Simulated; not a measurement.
The geometry is a symmetric top (two equal second moments of its nuclear charge) and had no frequency check at the DFT level, so a distortion to lower symmetry isn't ruled out.

B3LYP has the VWN-RPA correlation part, as in Gaussian. 

**CH₆GeO₃, SMILES `[CH3][Ge]([OH])([OH])[OH]` (charge 0, multiplicity 1)**

Calculation: B3LYP-D3(BJ)/def2-TZVP // B3LYP-D3(BJ)/def2-SVP.

```json
{
 "HOMO": "-8.25 eV",
 "dipole_moment": "0.45 D",
 "LUMO": "-0.19 eV",
 "HOMO–LUMO gap": "8.06 eV",
 "vertical ionisation energy (Delta-SCF)": "10.50 eV",
 "total_energy": "-2344.6721 Ha"
}
```

```xyz
11

C      1.6256    -0.3169    -0.1489
Ge    -0.2598     0.0561     0.0352
O     -1.2301    -0.8687    -1.1408
O     -0.6163     1.7833    -0.2274
O     -0.8571    -0.3659     1.6615
H      1.8929    -0.3480    -1.2146
H      2.2077     0.4710     0.3497
H      1.8562    -1.2874     0.3128
H     -1.9453    -1.3450    -0.6969
H     -1.3226     1.8930    -0.8790
H     -1.3362     0.3767     2.0547
```
Charge 0, spin multiplicity 1.
